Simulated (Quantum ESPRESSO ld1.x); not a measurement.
Values are calculated unless marked as measured or tabulated.
Po LXXVII, 8 electrons, occupied as [He] 2s2 2p4 (the NIST ground configuration).

Level of theory: Dirac Kohn-Sham, BLYP, spin-unpolarised, spherical densities, point nucleus; open shells are shared between the two j in proportion to 2j + 1 (ld1.x of Quantum ESPRESSO 7.5).

Energy parts (eV):
total: -357423
kinetic: 443571
electron-nucleus: -815244
Hartree: 17931
exchange-correlation: -3680

Orbitals (lengths in bohr, moments of r in powers of bohr; r(max) is where P^2 peaks; r(90%) holds 90 % of the orbital's charge):
| orbital | occ. | eigenvalue (eV) | r(max) | r(90%) | <1/r> |
|---|---|---|---|---|---|
| 1s1/2 | 2 | -101522 | 0.0094 | 0.0285 | 105.6 |
| 2s1/2 | 2 | -24376.2 | 0.054 | 0.0990 | 26.87 |
| 2p1/2 | 1.33333 | -23923.6 | 0.040 | 0.0860 | 26.72 |
| 2p3/2 | 2.66667 | -21315.2 | 0.048 | 0.0972 | 21.08 |

The highest occupied level is 2p3/2 at -21315 eV. The density falls to 0.001 e/bohr^3 at r = 0.27 bohr. Summed over all electrons, <r^2> = 0.02631 bohr^2, which gives a Langevin (diamagnetic) susceptibility term of -0.0208 x 10^-6 cm^3/mol.

Timing: the run behind this took 1 s of wall time on one thread (processor not recorded).
